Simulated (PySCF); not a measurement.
The dipole of `C[SiH](/C=C\C(OC)=O)C` from its density and from atomic charges.

Coordinates (GFN2-xTB, Å) and charges (e) from the PBE0/pcSseg-1 density (PySCF):

```tsv
atom	x	y	z	Mulliken	IAO	Hirshfeld	ESP-fitted
C1	3.704	0.210	1.065	-0.0280	-0.2140	-0.0344	-0.1296
O2	2.924	0.794	0.032	-0.4706	-0.3292	-0.0982	-0.3950
C3	1.641	0.416	-0.023	+0.5155	+0.5040	+0.2078	+0.9112
O4	1.145	-0.362	0.763	-0.4561	-0.4686	-0.2069	-0.5573
C5	0.919	1.043	-1.130	-0.1413	-0.1945	-0.0642	-0.4723
C6	-0.355	0.727	-1.345	-0.3756	-0.3633	-0.1022	-0.2918
Si7	-1.331	-0.508	-0.277	+0.8661	+0.9250	+0.3587	+0.8617
C8	-2.966	-0.717	-1.245	-0.6391	-0.7284	-0.2267	-0.8072
C9	-1.777	0.269	1.402	-0.6118	-0.7111	-0.2171	-0.6062
H10	3.748	-0.873	0.936	+0.1204	+0.1536	+0.0497	+0.1031
H11	4.696	0.646	0.982	+0.1291	+0.1641	+0.0568	+0.1314
H12	3.268	0.429	2.042	+0.1203	+0.1535	+0.0487	+0.1045
H13	1.488	1.742	-1.728	+0.1078	+0.1611	+0.0482	+0.1936
H14	-0.863	1.203	-2.174	+0.1300	+0.1621	+0.0526	+0.1907
H15	-0.702	-1.828	-0.207	-0.0600	-0.1208	-0.0854	-0.1724
H16	-3.472	0.232	-1.400	+0.1236	+0.1438	+0.0336	+0.1727
H17	-2.800	-1.160	-2.223	+0.1274	+0.1474	+0.0343	+0.1617
H18	-3.653	-1.364	-0.710	+0.1304	+0.1492	+0.0357	+0.1848
H19	-2.237	1.247	1.277	+0.1328	+0.1499	+0.0379	+0.1388
H20	-2.483	-0.360	1.935	+0.1303	+0.1524	+0.0401	+0.1363
H21	-0.900	0.386	2.027	+0.1489	+0.1637	+0.0310	+0.1412
```

**Question.** What dipole does each set of charges give (1 e·Å = 4.803 D), and what does the density give?

**Answer.** The full density gives (1.47, 1.04, -0.20) D, 1.81 D in size; dipole vectors point from the negative to the positive end.

| scheme | μx | μy | μz | size (D) | share of the full size (%) | angle to the full dipole (°) |
| --- | --- | --- | --- | --- | --- | --- |
| Mulliken | 0.97 | -0.98 | 0.78 | 1.58 | 87 | 85 |
| IAO | 1.89 | 0.26 | -0.24 | 1.92 | 106 | 27 |
| Hirshfeld | 1.88 | 0.66 | -0.25 | 2.01 | 111 | 16 |
| ESP-fitted | 1.45 | 1.02 | -0.16 | 1.78 | 98 | 1 |

**Question.** Which set comes closest?

**Answer.** Length of the difference vector: ESP-fitted 0.05 D, Hirshfeld 0.56 D, IAO 0.88 D, Mulliken 2.30 D. Closest: ESP-fitted. ESP charges are fitted to the potential around the molecule, whose slowest-falling term is the dipole's. 

**Question.** What is left for the Hirshfeld atoms' own dipoles?

**Answer.** The Hirshfeld atoms' densities add up to the full density, so μ = Σ q r + Σ (atomic dipoles). The atomic dipoles sum to (1.47, 1.04, -0.20) − (1.88, 0.66, -0.25) = (-0.41, 0.38, 0.05) D, 0.56 D in size.

**Question.** With the origin at the mean of the coordinates, (0.000, 0.103, 0.000) Å, which are the largest single terms, by size, of the IAO dipole along the direction of the full one?

**Answer.** C8 +9.57, Si7 -6.22, C9 +5.14, O2 -4.37, C3 +3.66 D; all 21 atoms together +1.71 D. The single terms depend on the origin, their sum doesn't.

**Question.** Give the size of the full dipole in other units.

**Answer.** 1.81 D = 0.712 au = 0.377 e·Å = 6.04 × 10⁻³⁰ C·m.

Isolated species at its GFN2-xTB geometry (one conformer only).

The run behind these numbers computed NMR shieldings as well. The run took 2.4 min of wall time (with the writing of density and orbital grids) on Intel Xeon at 2.50 GHz, one thread, shared host with 64 logical CPUs at a one-minute load of 63, and the process peaked at 0.98 GiB of memory.

Conformer computed: `[CH3:1][O:2][C:3](=[O:4])/[CH:5]=[CH:6]\[SiH:7]([CH3:8])[CH3:9]`: C1–O2–C3–O4 1°, O2–C3–C5–C6 177°, C5–C6–Si7–C8 -172°.
